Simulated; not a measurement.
Results of a calculation; reference values are marked as such.
Cn, configuration [Rn] 5f14 6d10 7s2 (a chosen configuration; the ground configuration is not known).

Code: a radial shooting solver on a logarithmic mesh with Libxc functionals. Model: scalar-relativistic Kohn-Sham, SCAN, spin-unpolarised, spherical densities, finite nucleus; meta-GGA in the generalised Kohn-Sham scheme; Fermi nuclear charge, rms radius 6.07 fm (estimated from 0.836 A^(1/3) + 0.57 fm).

Energy parts (eV):
total: -1276653.37
kinetic: 1689491.03
electron-nucleus: -3402545.95
Hartree: 455002.50
exchange-correlation: -18600.95

Orbitals (lengths in bohr, moments of r in powers of bohr; r(90%) holds 90 % of the orbital's charge):
| orbital | occ. | eigenvalue (eV) | <1/r> | r(90%) |
|---|---|---|---|---|
| 1s | 2 | -192329.9 | 187.1 | 0.0187 |
| 2s | 2 | -39194.21 | 44.21 | 0.0652 |
| 2p | 6 | -29443.55 | 31.39 | 0.0684 |
| 3s | 2 | -10516.79 | 15.74 | 0.159 |
| 3p | 6 | -7910.293 | 12.29 | 0.176 |
| 3d | 10 | -6322.601 | 11.04 | 0.167 |
| 4s | 2 | -3007.384 | 6.867 | 0.328 |
| 4p | 6 | -2163.115 | 5.589 | 0.371 |
| 4d | 10 | -1556.446 | 4.993 | 0.391 |
| 4f | 14 | -994.4439 | 4.627 | 0.384 |
| 5s | 2 | -775.7097 | 3.239 | 0.638 |
| 5p | 6 | -496.3663 | 2.656 | 0.740 |
| 5d | 10 | -275.1526 | 2.272 | 0.850 |
| 6s | 2 | -134.9024 | 1.469 | 1.31 |
| 5f | 14 | -73.1110 | 1.831 | 1.07 |
| 6p | 6 | -61.3043 | 1.120 | 1.67 |
| 7s | 2 | -9.5171 | 0.5143 | 3.63 |
| 6d | 10 | -8.3526 | 0.7431 | 2.68 |

The highest occupied level is 6d at -8.353 eV. Summed over all electrons, <r^2> = 78.05 bohr^2, which gives a Langevin (diamagnetic) susceptibility term of -61.8 x 10^-6 cm^3/mol.

The calculation behind this took 0.24 s on one thread (processor not recorded).
